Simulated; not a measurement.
Consider the redistribution: `COBCN` + `CC[SiH2]F` → `CBOC` + `NCC[SiH2]F`.

Gas-phase electronic energies from the program, PBE0-D4/def2-TZVP geometries. CCSD(T)/CBS is the MP2 limit (def2-TZVPP, def2-QZVPP) plus CCSD(T) − MP2 in def2-TZVPP, frozen cores. This one scheme is used for every species. Functionals use def2-TZVPP. One conformer a species, not always the lowest.

| species | r2SCAN energy (Eh) |
| --- | --- |
| `COBCN` | -235.83345 |
| `CC[SiH2]F` | -469.79330 |
| `CBOC` | -180.50041 |
| `NCC[SiH2]F` | -525.13478 |

Task: Work out ΔE.

Result: ΔE = (-180.50041) + (-525.13478) − (-235.83345) − (-469.79330) = -0.00844 Eh = -22.2 kJ/mol. CCSD(T)/CBS gives -21.3 kJ/mol.

Largest T1 diagnostic among the species: 0.012.

In def2-TZVPP, CCSD(T) changes the Hartree–Fock value by −3.1 kJ/mol (the triples alone add −0.7 kJ/mol) and MP2 changes it by −4.4 kJ/mol.

Wall times of runs on species here: CCSD(T)/def2-TZVPP single point (4 runs), 7.5 s to 3.7 min each. They ran on 2 to 4 threads of various AMD EPYC and Arm Neoverse processors (where recorded), plus one NVIDIA H100 GPU for one of the runs. Some shared hosts and GPUs; development build.
